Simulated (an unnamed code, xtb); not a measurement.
# C2H7ClOSi: 4 structures ranked

4 gas-phase structures of C2H7ClOSi, from a drawn sample of its isomers (lower ones may exist). Each was relaxed with GFN2-xTB; where two conformers were screened, the lower at r2SCAN-D4/def2-SVP is listed:

A. `CO[Si@H](C)Cl`, a singlet
B. `CO[SiH2]CCl`, a singlet
C. `C[C@H](Cl)[SiH2]O`, a singlet
D. `[SiH3]OCCCl`, a singlet

Q: Make a reasoned guess at their ranking by r2SCAN-D4/def2-SVP single-point energy.

A: Calculated order at r2SCAN-D4/def2-SVP: A (0.0), C (138.9), B (198.4), D (216.7) kJ/mol.

Energies above the lowest of each column, in kJ/mol; the last columns are at B3LYP/def2-SVP geometries and were run for some of them only (a dash: not run or not comparable):

```csv
structure,GFN2-xTB,HF/STO-3G,r2SCAN-D4/def2-SVP,B3LYP/def2-SVP,CCSD(T)/def2-SVP + ΔMP2/def2-TZVPP
A,0.0,0.0,0.0,0.0,0.0
C,94.5,187.0,138.9,140.4,127.9
B,122.9,189.8,198.4,187.7,192.4
D,91.0,223.8,216.7,–,–
```

Every level run on A puts it lowest or level with the lowest. Flexible structures stand in one conformer each, not always the lowest. Frequencies (GFN2-xTB) were run for A, B, C alone. ΔMP2 is the change of the MP2 energy from the smaller to the larger basis.

Over these structures GFN2-xTB departs from r2SCAN-D4/def2-SVP by 39.2 kJ/mol on average once a common shift is removed. The r2SCAN-D4/def2-SVP energy: about 2.2 s on a shared host (unnamed code).

Hardware used for the timed runs behind this: 2 threads of Intel Xeon at 2.7 GHz. The machines were shared, and the unnamed code was a development build.
